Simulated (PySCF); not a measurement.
# Electron correlation in Bi³⁺ (bismuth, charge +3)

[Xe] 4f14 5d10 6s2, closed-shell 1S. Calculation: PySCF 2.14, in aug-cc-pVQZ-DK3 (10s9p7d4f2g, 118 functions); the spin-free X2C one-electron Hamiltonian (Gaussian nucleus). Frozen: [Xe] 4f14 5d10; 2 electrons correlated.

With two correlated electrons CCSD is exact within the correlated space (frozen core and kept virtual orbitals).

| level | correlation energy (mhartree) |
| --- | --- |
| CCSD | -28.24 |

Diagnostics: T1 = 0.0018, D1 = 0.0026, largest double amplitude 0.075.

Cost of the coupled-cluster step: roughly 3 core-seconds, for 2 correlated electrons.
